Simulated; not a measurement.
Ideal-gas functions of `C[S][In]([Cl])[Cl]` at 800 K and 1 bar, from a frequency run at PBE0-D4/def2-TZVP.

Molar mass 232.83 g/mol, point group Cs (symmetry number 1), electronic degeneracy 1, moments of inertia 271.423, 443.532, 711.755 u Å². Harmonic wavenumbers (cm⁻¹, unscaled): 44, 64, 73, 92, 114, 183, 339, 378, 395, 715, 973, 982, 1354, 1466, 1469, 3075, 3165, 3176.

Use S(trans) = R[1.5 ln M + 2.5 ln T − 1.1517]; rotational temperatures θ = 24.2544 K / I; S(rot) = R[ln(√π/σ · √(T³/θAθBθC)) + 1.5]; for each mode x = 1.438777 ν̃/T, S = R[x/(eˣ − 1) − ln(1 − e⁻ˣ)] and H = RT x/(eˣ − 1); 1 cm⁻¹ = 0.0119627 kJ/mol; R = 8.31446 J/(mol·K).

By hand: the entropy, in J/(mol·K).

Translation 197.3. Rotation: θ = 0.0894, 0.0547, 0.0341 K, giving 136.8. Vibration, mode by mode: 29.41, 26.29, 25.20, 23.28, 21.50, 17.59, 12.56, 11.68, 11.33, 6.77, 4.65, 4.59, 2.71, 2.31, 2.30, 0.22, 0.19, 0.19, in all 202.8. Electronic 0.0. Sum 536.9 J/(mol·K).

By hand: H − E and G − E in kJ/mol, counted from the electronic energy.

Zero-point energy ½ × 18057 × 0.0119627 = 108.0; thermal vibration 63.5; translation, rotation and pV give 4 RT = 26.6. H − E = 198.1 kJ/mol, and G − E = 198.1 − 800 × 536.9/1000 = -231.4 kJ/mol.

Vibration gives 38 % of the entropy, 125.7 J/(mol·K) of it from the modes under 150 cm⁻¹: soft modes count most, and the harmonic formula is weakest for them. The sum counts one conformer and one mirror image; others add a mixing term.

Wall times of runs on this molecule (8 atoms): PBE0-D4/def2-TZVP relaxation, 99 s; PBE0-D4/def2-TZVP vibrational analysis, 2.8 min. They ran on 4 threads of Arm Neoverse V2. The hosts were shared with other jobs. The program was a development build.
